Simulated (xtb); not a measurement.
xtb input (GFN2-xTB):

```bash
xtb mol.xyz --gfn 2 --sp --chrg -1 --uhf 1
```
mol.xyz:
```
2

Ga    -0.00000000    -0.00000000    -0.79294171
Cl     0.00000000     0.00000000     1.44595253
```

Output:

```
-----------------------------------------------------------
     |                   =====================                   |
     |                           x T B                           |
     |                   =====================                   |
     |                         S. Grimme                         |
     |          Mulliken Center for Theoretical Chemistry        |
     |                    University of Bonn                     |
      -----------------------------------------------------------

   xtb is free software: you can redistribute it and/or modify it under
   the terms of the GNU Lesser General Public License as published by
   the Free Software Foundation, either version 3 of the License, or
   (at your option) any later version.

   xtb is distributed in the hope that it will be useful,
   but WITHOUT ANY WARRANTY; without even the implied warranty of
   MERCHANTABILITY or FITNESS FOR A PARTICULAR PURPOSE.  See the
   GNU Lesser General Public License for more details.

   Cite this work as:
   * C. Bannwarth, E. Caldeweyher, S. Ehlert, A. Hansen, P. Pracht,
     J. Seibert, S. Spicher, S. Grimme, WIREs Comput. Mol. Sci., 2020, 11,
     e01493. DOI: 10.1002/wcms.1493

   for GFN2-xTB:
   * C. Bannwarth, S. Ehlert and S. Grimme., J. Chem. Theory Comput., 2019,
     15, 1652-1671. DOI: 10.1021/acs.jctc.8b01176
   for GFN1-xTB:
   * S. Grimme, C. Bannwarth, P. Shushkov, J. Chem. Theory Comput., 2017,
     13, 1989-2009. DOI: 10.1021/acs.jctc.7b00118
   for GFN0-xTB:
   * P. Pracht, E. Caldeweyher, S. Ehlert, S. Grimme, ChemRxiv, 2019, preprint.
     DOI: 10.26434/chemrxiv.8326202.v1
   for GFN-FF:
   * S. Spicher and S. Grimme, Angew. Chem. Int. Ed., 2020, 59, 15665-15673.
     DOI: 10.1002/anie.202004239

   for ALPB and GBSA implicit solvation:
   * S. Ehlert, M. Stahn, S. Spicher, S. Grimme, J. Chem. Theory Comput.,
     2021, 17, 4250-4261. DOI: 10.1021/acs.jctc.1c00471

   for ddCOSMO and CPCM-X implicit solvation:
   * M. Stahn, S. Ehlert, S. Grimme, J. Phys. Chem. A,
     2023, XX, XXXX-XXXX. DOI: 10.1021/acs.jpca.3c04382

   for DFT-D4:
   * E. Caldeweyher, C. Bannwarth and S. Grimme, J. Chem. Phys., 2017,
     147, 034112. DOI: 10.1063/1.4993215
   * E. Caldeweyher, S. Ehlert, A. Hansen, H. Neugebauer, S. Spicher,
     C. Bannwarth and S. Grimme, J. Chem. Phys., 2019, 150, 154122.
     DOI: 10.1063/1.5090222
   * E. Caldeweyher, J.-M. Mewes, S. Ehlert and S. Grimme, Phys. Chem. Chem. Phys.
     2020, 22, 8499-8512. DOI: 10.1039/D0CP00502A

   for sTDA-xTB:
   * S. Grimme and C. Bannwarth, J. Chem. Phys., 2016, 145, 054103.
     DOI: 10.1063/1.4959605

   in the mass-spec context:
   * V. Asgeirsson, C. Bauer and S. Grimme, Chem. Sci., 2017, 8, 4879.
     DOI: 10.1039/c7sc00601b
   * J. Koopman and S. Grimme, ACS Omega 2019, 4, 12, 15120-15133.
     DOI: 10.1021/acsomega.9b02011

   for metadynamics refer to:
   * S. Grimme, J. Chem. Theory Comput., 2019, 155, 2847-2862
     DOI: 10.1021/acs.jctc.9b00143

   for SPH calculations refer to:
   * S. Spicher and S. Grimme, J. Chem. Theory Comput., 2021, 17, 1701-1714
     DOI: 10.1021/acs.jctc.0c01306

   for ONIOM refer to:
   * C. Plett, A. Katbashev, S. Ehlert, S. Grimme, M. Bursch,
     Phys. Chem. Chem. Phys., 2023, 25, 17860-17868. DOI: 10.1039/D3CP02178E

   for DIPRO refer to:
   * J. Kohn, N. Gildemeister, S. Grimme, D. Fazzi, A. Hansen,
     J. Chem. Phys., 2023, just accepted.

   for PTB refer to:
   * S. Grimme, M. Mueller, A. Hansen, J. Chem. Phys., 2023, 158, 124111.
     DOI: 10.1063/5.0137838

   with help from (in alphabetical order)
   P. Atkinson, C. Bannwarth, F. Bohle, G. Brandenburg, E. Caldeweyher
   M. Checinski, S. Dohm, S. Ehlert, S. Ehrlich, I. Gerasimov, C. Hölzer
   A. Katbashev, J. Kohn, J. Koopman, C. Lavigne, S. Lehtola, F. März, M. Müller,
   F. Musil, H. Neugebauer, J. Pisarek, C. Plett, P. Pracht, F. Pultar,
   J. Seibert, P. Shushkov, S. Spicher, M. Stahn, M. Steiner, T. Strunk,
   J. Stückrath, T. Rose, and J. Unsleber

   ID    Z sym.   atoms
    1   31 Ga     1
    2   17 Cl     2

           -------------------------------------------------
          |                Calculation Setup                |
           -------------------------------------------------

           -------------------------------------------------
          |                 G F N 2 - x T B                 |
           -------------------------------------------------

        Reference                      10.1021/acs.jctc.8b01176
      * Hamiltonian:
        H0-scaling (s, p, d)           1.850000    2.230000    2.230000
        zeta-weighting                 0.500000
      * Dispersion:
        s8                             2.700000
        a1                             0.520000
        a2                             5.000000
        s9                             5.000000
      * Repulsion:
        kExp                           1.500000    1.000000
        rExp                           1.000000
      * Coulomb:
        alpha                          2.000000
        third order                    shell-resolved
        anisotropic                    true
        a3                             3.000000
        a5                             4.000000
        cn-shift                       1.200000
        cn-exp                         4.000000
        max-rad                        5.000000

          ...................................................
          :                      SETUP                      :
          :.................................................:
          :  # basis functions                  20          :
          :  # atomic orbitals                  18          :
          :  # shells                            6          :
          :  # electrons                        11          :
          :  max. iterations                   250          :
          :  Hamiltonian                  GFN2-xTB          :
          :  restarted?                      false          :
          :  GBSA solvation                  false          :
          :  PC potential                    false          :
          :  electronic temp.          300.0000000     K    :
          :  accuracy                    1.0000000          :
          :  -> integral cutoff          0.2500000E+02      :
          :  -> integral neglect         0.1000000E-07      :
          :  -> SCF convergence          0.1000000E-05 Eh   :
          :  -> wf. convergence          0.1000000E-03 e    :
          :  Broyden damping             0.4000000          :
          :  net charge                         -1          :
          :  unpaired electrons                  1          :
          ...................................................

 iter      E             dE          RMSdq      gap      omega  full diag
   1     -5.9102366 -0.591024E+01  0.637E+00    0.00       0.0  T
   2     -5.9111833 -0.946697E-03  0.430E+00    0.00       1.0  T
   3     -5.9116203 -0.437006E-03  0.267E+00    0.00       1.0  T
   4     -5.9117445 -0.124206E-03  0.429E-01    0.00       1.0  T
   5     -5.9117688 -0.243524E-04  0.189E-01    0.00       1.0  T
   6     -5.9117970 -0.281328E-04  0.199E-01    0.00       1.0  T
   7     -5.9117983 -0.133398E-05  0.864E-02    0.00       1.0  T
   8     -5.9117991 -0.771519E-06  0.974E-03    0.00       7.3  T
   9     -5.9117991 -0.503457E-08  0.378E-03    0.00      18.7  T
  10     -5.9117991 -0.119037E-08  0.123E-04    0.00     573.8  T
  11     -5.9117991 -0.480771E-11  0.338E-05    0.00    2091.3  T

   *** convergence criteria satisfied after 11 iterations ***

         #    Occupation            Energy/Eh            Energy/eV
      -------------------------------------------------------------
         1        2.0000           -0.8490044             -23.1026
         2        2.0000           -0.2489250              -6.7736
         3        2.0000           -0.2203361              -5.9956
         4        2.0000           -0.2203361              -5.9956
         5        2.0000           -0.1600849              -4.3561
         6        0.5000            0.0098808               0.2689 (HOMO)
         7        0.5000            0.0098808               0.2689 (LUMO)
         8                          0.1019630               2.7746
         9                          0.1884914               5.1291
        10                          0.1884914               5.1291
        11                          0.2532895               6.8924
       ...                                ...                  ...
        18                          0.9897882              26.9335
      -------------------------------------------------------------
                  HL-Gap            0.0000000 Eh            0.0000 eV
             Fermi-level           -0.0326106 Eh           -0.8874 eV

 SCC (total)                   0 d,  0 h,  0 min,  0.004 sec
 SCC setup                      ...        0 min,  0.000 sec (  3.330%)
 Dispersion                     ...        0 min,  0.000 sec (  0.839%)
 classical contributions        ...        0 min,  0.000 sec (  0.745%)
 integral evaluation            ...        0 min,  0.001 sec ( 16.016%)
 iterations                     ...        0 min,  0.002 sec ( 58.777%)
 molecular gradient             ...        0 min,  0.000 sec ( 12.317%)
 printout                       ...        0 min,  0.000 sec (  7.597%)

         :::::::::::::::::::::::::::::::::::::::::::::::::::::
         ::                     SUMMARY                     ::
         :::::::::::::::::::::::::::::::::::::::::::::::::::::
         :: total energy              -5.910606084120 Eh    ::
         :: gradient norm              0.019550589061 Eh/a0 ::
         :: HOMO-LUMO gap              0.000000000000 eV    ::
         ::.................................................::
         :: SCC energy                -5.911799083264 Eh    ::
         :: -> isotropic ES            0.111557247967 Eh    ::
         :: -> anisotropic ES         -0.002269352958 Eh    ::
         :: -> anisotropic XC         -0.000737334804 Eh    ::
         :: -> dispersion             -0.000871732562 Eh    ::
         :: repulsion energy           0.001192999145 Eh    ::
         :: add. restraining           0.000000000000 Eh    ::
         :: total charge              -1.000000000000 e     ::
         :::::::::::::::::::::::::::::::::::::::::::::::::::::

           -------------------------------------------------
          |                Property Printout                |
           -------------------------------------------------

    * Orbital Energies and Occupations

         #    Occupation            Energy/Eh            Energy/eV
      -------------------------------------------------------------
         1        2.0000           -0.8490044             -23.1026
         2        2.0000           -0.2489250              -6.7736
         3        2.0000           -0.2203361              -5.9956
         4        2.0000           -0.2203361              -5.9956
         5        2.0000           -0.1600849              -4.3561
         6        0.5000            0.0098808               0.2689 (HOMO)
         7        0.5000            0.0098808               0.2689 (LUMO)
         8                          0.1019630               2.7746
         9                          0.1884914               5.1291
        10                          0.1884914               5.1291
        11                          0.2532895               6.8924
        12                          0.2532895               6.8924
        13                          0.2596833               7.0663
        14                          0.2596833               7.0663
        15                          0.2693228               7.3286
        16                          0.2884355               7.8487
Note: The following floating-point exceptions are signalling: IEEE_UNDERFLOW_FLAG IEEE_DENORMAL
normal termination of xtb
        17                          0.2884355               7.8487
        18                          0.9897882              26.9335
      -------------------------------------------------------------
                  HL-Gap            0.0000000 Eh            0.0000 eV
             Fermi-level           -0.0326106 Eh           -0.8874 eV

     #   Z          covCN         q      C6AA      α(0)
     1  31 Ga       0.783    -0.519   356.143    48.274
     2  17 Cl       0.783    -0.481   114.892    16.397

 Mol. C6AA /au·bohr⁶  :        832.921443
 Mol. C8AA /au·bohr⁸  :      69615.224704
 Mol. α(0) /au        :         64.670907

Wiberg/Mayer (AO) data.
largest (>0.10) Wiberg bond orders for each atom

 ---------------------------------------------------------------------------
     #   Z sym  total        # sym  WBO       # sym  WBO       # sym  WBO
 ---------------------------------------------------------------------------
     1  31 Ga   0.951 --     2 Cl   0.951
     2  17 Cl   0.951 --     1 Ga   0.951
 ---------------------------------------------------------------------------

Topologies differ in total number of bonds
Writing topology from bond orders to xtbtopo.mol

molecular dipole:
                 x           y           z       tot (Debye)
 q only:        0.000       0.000      -0.535
   full:        0.000       0.000      -0.308       0.784
molecular quadrupole (traceless):
                xx          xy          yy          xz          yz          zz
 q only:        2.377       0.000       2.377       0.000       0.000      -4.755
  q+dip:        3.663       0.000       3.663       0.000       0.000      -7.326
   full:        3.942      -0.000       3.942       0.000       0.000      -7.884

           -------------------------------------------------
          | TOTAL ENERGY               -5.910606084120 Eh   |
          | GRADIENT NORM               0.019550589061 Eh/α |
          | HOMO-LUMO GAP               0.000000000000 eV   |
           -------------------------------------------------

------------------------------------------------------------------------
------------------------------------------------------------------------
 total:
 SCF:
```
